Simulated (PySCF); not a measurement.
The vertical singlet excitations below were computed for one of the candidates. The calculation used TDDFT PBE0/def2-SVPD, vertical, gas phase, core orbitals frozen in the response (PySCF 2.14.0, density-fitted response routines). Geometries: GFN2-xTB, one conformer each.

```csv
state,E (eV),λ (nm),f
S1,5.62,220.5,0.234
S2,6.02,205.9,0.097
S3,6.56,189.1,0.038
S4,6.62,187.2,0.0011
S5,6.67,186.0,0.0028
S6,6.72,184.4,0.054
```

Triplets computed (Tamm–Dancoff): 3.80, 5.79 eV.

Question: Which candidate is it?
A. `CO/C=C(/C)CCl`
B. `CC(=O)OCF`
C. `CC(C)CC(=O)Cl`

Answer: A. Its S1 lies at 5.62 eV; the nearest of the others has S1 at 5.94 eV. S1 is HOMO→LUMO (86%), HOMO→LUMO+1 (8%). Löwdin shares by element: HOMO carbon 56% or more, oxygen 24% (atoms not listed hold the other 19%); LUMO carbon 54% or more, chlorine 25% (atoms not listed hold the other 21%). At the same level the other candidates give, for their lowest levels:
- `CC(C)CC(=O)Cl`: 5.21 eV (f 0.000); 6.30 eV (f 0.000); 6.85 eV (f 0.015); 7.41 eV (f 0.002); 7.55 eV (f 0.017); T1 4.66 eV; HOMO -8.58, LUMO -1.13 eV
- `CC(=O)OCF`: 5.94 eV (f 0.001); 7.81 eV (f 0.014); 8.00 eV (f 0.123); 8.50 eV (f 0.019); 8.62 eV (f 0.001); T1 5.36 eV; HOMO -8.50, LUMO -0.16 eV

The values belong to the conformer `[CH3:1][O:2]/[CH:3]=[C:4](/[CH3:5])[CH2:6][Cl:7]`: C1–O2–C3–C4 -178°, C3–C4–C6–Cl7 106°.

Time and hardware: 3 timed runs behind this (TDDFT PBE0/def2-SVPD; inputs of 11 to 16 atoms) took 13 s to 2.2 min of wall time each, on one thread of Arm Neoverse V2 (where recorded). Some hosts were shared with other jobs.
